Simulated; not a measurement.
Results of a calculation; reference values are marked as such.
Nd50+, 10 electrons, occupied as [Ne].

Code: a radial shooting solver on a logarithmic mesh with Libxc functionals. Model: non-relativistic Kohn-Sham, exchange-only LDA, spin-polarised, spherical densities, point nucleus; relativity is left out, which matters for an element this heavy.

Energy parts (eV):
part                  energy
total             -181805.89
kinetic            181805.89
electron-nucleus  -377293.37
Hartree             16172.96
exchange            -2491.36

Orbitals (lengths in bohr, moments of r in powers of bohr):
\begin{tabular}{lrrrr}
orbital & occ. & eigenvalue (eV) & <1/r> & <r^4> \\ \hline
1s & 2 & -44720.58 & 59.46 & 1.845e-06 \\
2s & 2 & -9835.894 & 14.04 & 0.0002868 \\
2p & 6 & -9558.406 & 14.02 & 0.0001811 \\
\end{tabular}

The highest occupied level is 2p at -9558.4 eV. Virial ratio -V/T = 2.00000. Summed over all electrons, <r^2> = 0.08650 bohr^2, which gives a Langevin (diamagnetic) susceptibility term of -0.0685 x 10^-6 cm^3/mol.

Run time: the calculation behind this took 0.11 s of wall time on one thread (processor not recorded).
